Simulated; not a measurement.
`C[O][Hf]1234([O]C)([O]C)[C@H]5[C@@H]1[C@@H]2[C@@H]3[C@H]54` and `C[O][Ti]1234([O]C)([O]C)[C@H]5[C@@H]1[C@@H]2[C@@H]3[C@H]54` differ in one element.

PBE0-D4/def2-TZVP geometries, multiplicity 1. Each molecule was computed in one conformer, which needn't be the lowest.

Elements past krypton have def2 core potentials. Scalar relativity is left out up to krypton.

| property | `C[O][Hf]1234([O]C)([O]C)[C@H]5[C@@H]1[C@@H]2[C@@H]3[C@H]54` |
| --- | --- |
| HOMO–LUMO gap (PBE/def2-TZVPP) / eV | 5.20 |
| LUMO energy (PBE0/def2-TZVPP) / eV | 0.38 |
| HOMO–LUMO gap (ωB97M-V/def2-TZVPP) / eV | 10.54 |
| HOMO–LUMO gap (PBE0/def2-TZVPP) / eV | 7.32 |
| HOMO energy (PBE0/def2-TZVPP) / eV | -6.94 |
| HOMO–LUMO gap (B3LYP/def2-TZVPP) / eV | 6.88 |

Problem. Give the same properties after the change, and the shifts. (Estimate.)

Solution. The program gave:
```csv
property,`C[O][Ti]1234([O]C)([O]C)[C@H]5[C@@H]1[C@@H]2[C@@H]3[C@H]54`,shift
HOMO–LUMO gap (PBE/def2-TZVPP) / eV,3.87,-1.33
LUMO energy (PBE0/def2-TZVPP) / eV,-0.80,-1.18
HOMO–LUMO gap (ωB97M-V/def2-TZVPP) / eV,10.27,-0.27
HOMO–LUMO gap (PBE0/def2-TZVPP) / eV,6.08,-1.24
HOMO energy (PBE0/def2-TZVPP) / eV,-6.88,0.06
HOMO–LUMO gap (B3LYP/def2-TZVPP) / eV,5.55,-1.33
```

With PBE0 the HOMO rises by 0.06 eV and the LUMO falls by 1.18 eV, so the gap narrows by about 1.24 eV. PBE moves the HOMO by 0.03 eV and ωB97M-V by 0.05 eV.

B3LYP here is the variant with VWN-RPA as its local correlation; programs differ in this.

Positive LUMOs are unbound, so they and the gaps depend on the basis.

Wall-clock times of runs on species here (26 atoms): PBE0-D4/def2-TZVPP single point (2 runs), 5.5 s each; B97M-V/def2-TZVPP single point (2 runs), 5.5 to 7 s each; wB97M-V/def2-TZVPP single point (2 runs), 6 to 7.5 s each; PBE0-D4/def2-TZVP relaxation (2 runs), 66 s to 1.8 min each. They ran on one NVIDIA H100 GPU, with 11 threads of AMD EPYC 7R13. The hosts were shared, and the program was a development build.
